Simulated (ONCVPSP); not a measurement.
How hard is this Th (Z = 90) ONCV potential?

ONCVPSP 4.0.1 input, shortened (lines: element, Z, core and valence counts, functional; n l f; lmax; l rc ep ncon nbas qcut; lloc lpopt rc5 dvloc0; l nproj debl; icmod fcfact rcfact), LDA (Perdew-Wang 92), scalar-relativistic:

```
  Th 90.00   13    3  -001012      upf
    1    0    2.00
    2    0    2.00
    2    1    6.00
    3    0    2.00
    3    1    6.00
    3    2   10.00
    4    0    2.00
    4    1    6.00
    4    2   10.00
    4    3   14.00
    5    0    2.00
    5    1    6.00
    5    2   10.00
    6    0    2.00
    6    1    6.00
    6    2    2.00
    3
    0    2.40    0.00    4    9    3.90
    1    1.90    0.00    5    8    3.40
    2    2.65    0.00    4    7    3.50
    3    2.30    0.07    4    7    4.30
    4    3    1.55    6.00
    0    2    1.10
    1    2    2.50
    2    1    3.40
    3    2    3.90
    3    4.75    1.35
```

In the s channel the program set the typed energies aside and used -2.174, 0.050 Ha. In the f channel the program set the typed energies aside and used -0.621, 3.279 Ha.

For each optimised wave give the share of its norm inside rc, the residual kinetic energy above qcut (Ha) and the cutoffs (Ha) for errors of 10, 1, 0.1 and 0.01 mHa per electron.

```tsv
wave	norm inside rc	residual KE	10 mHa	1 mHa	0.1 mHa	0.01 mHa
6s	0.951	2.8e-04	4.2	6.5	17.8	41.6
s projector 2	0.096	6.9e-04	4.5	7.2	21.8	50.8
6p	0.567	3.6e-02	14.0	41.8	51.2	57.3
p projector 2	0.067	3.0e-02	8.9	37.4	67.7	76.2
6d	0.509	6.8e-05	3.3	4.4	5.9	21.6
f projector 1	0.867	2.3e-01	33.8	39.6	53.8	84.2
f projector 2	0.146	9.0e-01	42.1	50.5	61.5	83.0
```

The occupied waves need 42 Ha and 51 Ha for 1 and 0.1 mHa.

The ONCVPSP run behind this took 8 s (wall time) on one thread (processor not recorded).
